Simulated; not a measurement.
Values are calculated unless marked as measured or tabulated.
All-electron atom: Mc I in [Rn] 5f14 6d10 7s2 7p3 (a chosen configuration; the ground configuration is not known).

Code: a radial shooting solver on a logarithmic mesh with Libxc functionals. Model: Dirac Kohn-Sham, BLYP, spin-unpolarised, spherical densities, point nucleus; open shells fill j = l - 1/2 first.

Energy parts (eV):
part                       energy
total                 -1393915.13
kinetic                2131939.59
electron-nucleus      -3995333.92
Hartree                 489898.28
exchange-correlation    -20419.09

Orbitals (lengths in bohr, moments of r in powers of bohr; <r^-3> diverges for s and p1/2):
| orbital | occ. | eigenvalue (eV) | <r^2> | <r^-3> | <r> | small-component weight |
|---|---|---|---|---|---|---|
| 1s1/2 | 2 | -208214.7 | 0.0001248 | - | 0.009182 | 2.25e-01 |
| 2s1/2 | 2 | -42919.23 | 0.001769 | - | 0.03775 | 5.60e-02 |
| 2p1/2 | 2 | -41556.91 | 0.001134 | - | 0.02917 | 5.61e-02 |
| 2p3/2 | 4 | -28794.54 | 0.002289 | 82200 | 0.04325 | 4.11e-02 |
| 3s1/2 | 2 | -11561.71 | 0.01185 | - | 0.1009 | 1.96e-02 |
| 3p1/2 | 2 | -10970.24 | 0.01037 | - | 0.09337 | 1.96e-02 |
| 3p3/2 | 4 | -7865.562 | 0.01639 | 22650 | 0.1185 | 1.51e-02 |
| 3d3/2 | 4 | -7067.908 | 0.01195 | 4111 | 0.1008 | 1.50e-02 |
| 3d5/2 | 6 | -6562.465 | 0.01345 | 2666 | 0.1075 | 1.41e-02 |
| 4s1/2 | 2 | -3348.744 | 0.05340 | - | 0.2169 | 7.69e-03 |
| 4p1/2 | 2 | -3071.872 | 0.05193 | - | 0.2129 | 7.56e-03 |
| 4p3/2 | 4 | -2179.219 | 0.07598 | 6725 | 0.2584 | 5.85e-03 |
| 4d3/2 | 4 | -1788.866 | 0.07174 | 1201 | 0.2495 | 5.61e-03 |
| 4d5/2 | 6 | -1650.853 | 0.07840 | 748.7 | 0.2612 | 5.28e-03 |
| 4f5/2 | 6 | -1139.620 | 0.06648 | 205.5 | 0.2402 | 4.92e-03 |
| 4f7/2 | 8 | -1098.658 | 0.06937 | 185.0 | 0.2456 | 4.78e-03 |
| 5s1/2 | 2 | -894.7902 | 0.2047 | - | 0.4274 | 2.96e-03 |
| 5p1/2 | 2 | -772.4841 | 0.2126 | - | 0.4346 | 2.83e-03 |
| 5p3/2 | 4 | -511.7553 | 0.3065 | 1958 | 0.5225 | 2.13e-03 |
| 5d3/2 | 4 | -345.4711 | 0.3415 | 318.9 | 0.5491 | 1.88e-03 |
| 5d5/2 | 6 | -309.7411 | 0.3733 | 194.6 | 0.5743 | 1.75e-03 |
| 5f5/2 | 6 | -111.8837 | 0.4900 | 41.07 | 0.6507 | 1.32e-03 |
| 5f7/2 | 8 | -103.9600 | 0.5133 | 36.35 | 0.6660 | 1.27e-03 |
| 6s1/2 | 2 | -174.9904 | 0.8221 | - | 0.8592 | 9.24e-04 |
| 6p1/2 | 2 | -129.9779 | 0.9321 | - | 0.9132 | 8.18e-04 |
| 6p3/2 | 4 | -71.8855 | 1.448 | 408.2 | 1.138 | 5.40e-04 |
| 6d3/2 | 4 | -22.1689 | 2.331 | 45.37 | 1.428 | 3.41e-04 |
| 6d5/2 | 6 | -17.2955 | 2.705 | 25.74 | 1.534 | 2.95e-04 |
| 7s1/2 | 2 | -16.9063 | 4.844 | - | 2.074 | 1.62e-04 |
| 7p1/2 | 2 | -7.2616 | 7.603 | - | 2.571 | 1.01e-04 |
| 7p3/2 | 1 | -2.5203 | 17.68 | 24.45 | 3.880 | 3.97e-05 |

The highest occupied level is 7p3/2 at -2.520 eV. The density falls to 0.001 e/bohr^3 at r = 4.71 bohr.

Time and hardware: the run behind this took 0.24 s on one thread (processor not recorded).
